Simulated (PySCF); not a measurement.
C₃H₄ClF, SMILES C/C=C(\F)Cl. Atoms are numbered in the order given.

```xyz
9

C      0.2671     2.3993     0.0000
C      0.7048     0.9662     0.0000
C     -0.1345    -0.0695     0.0000
F     -1.4598     0.0697     0.0000
Cl     0.3445    -1.7344     0.0000
H      0.6564     2.9294     0.8859
H     -0.8279     2.4877     0.0000
H      0.6564     2.9294    -0.8859
H      1.7717     0.7346     0.0000
```

Geometry: B3LYP-D3(BJ)/def2-SVP.

Two levels are set side by side: PBE/pcSseg-1 (PySCF) and B3LYP/pcSseg-1 (PySCF). GIAO shifts against CFCl3 (¹⁹F), HCl (³⁵Cl), TMS (¹H), TMS (¹³C) at the same level; non-relativistic, no solvent, atoms listed together averaged. Without spin–orbit terms, shifts of atoms bonded to Cl or Br come out too high at both levels. Differences are taken from unrounded values.

| quantity | B3LYP |
|---|---|
| δ(¹³C) of C1 (ppm) | 15.5 |
| δ(¹³C) of C2 (ppm) | 111.9 |
| δ(¹³C) of C3 (ppm) | 164.3 |
| δ(¹⁹F) of F4 (ppm) | -86.3 |
| δ(³⁵Cl) of Cl5 (ppm) | 278.9 |
| δ(¹H) of H9 (ppm) | 5.06 |

Q: What does PBE give, and how far is it from B3LYP? (An estimate is asked for; the answer gives what the named calculation found.)

A: 
```
quantity                PBE  PBE minus B3LYP
--------------------  -----  ---------------
δ(¹³C) of C1 (ppm)     16.0              0.5
δ(¹³C) of C2 (ppm)    107.6             -4.4
δ(¹³C) of C3 (ppm)    161.3             -2.9
δ(¹⁹F) of F4 (ppm)    -93.7             -7.4
δ(³⁵Cl) of Cl5 (ppm)  296.3             17.4
δ(¹H) of H9 (ppm)      4.98            -0.08
```

Rough cost on one machine, each run with all the roots and properties that it gave: B3LYP against PBE within a factor of 2.
